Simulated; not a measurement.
Charge is removed step by step from the 7s down level of neutral tennessine, starting from [Rn] 5f14 6d10 7s(up 1, down 1) 7p5. All-electron calculation, scalar-relativistic Kohn-Sham, SCAN, spin-polarised, spherical densities, finite nucleus; open shells are filled with parallel spins first (spin-orbit coupling, left out, can overturn this in heavy ions); meta-GGA in the generalised Kohn-Sham scheme; Fermi nuclear charge, rms radius 6.13 fm (estimated from 0.836 A^(1/3) + 0.57 fm). Program: a radial shooting solver on a logarithmic mesh with Libxc functionals.

| removed (e) | E - E(0) (eV) | eigenvalue (eV) |
|---|---|---|
| 0 | 0.000 | -24.291 |
| 0.1 | 2.476 | -25.260 |
| 0.2 | 5.052 | -26.273 |
| 0.3 | 7.729 | -27.312 |
| 0.4 | 10.511 | -28.358 |
| 0.5 | 13.398 | -29.396 |
| 0.6 | 16.387 | -30.411 |
| 0.7 | 19.475 | -31.394 |
| 0.8 | 22.661 | -32.342 |
| 0.9 | 25.939 | -33.259 |

The mean slope of the eigenvalue, de/dn, is 9.96 eV per electron.

Timing: 10 timed runs behind this needed 0.36 to 0.41 s of wall time each (median 0.38 s), on one thread (processor not recorded).
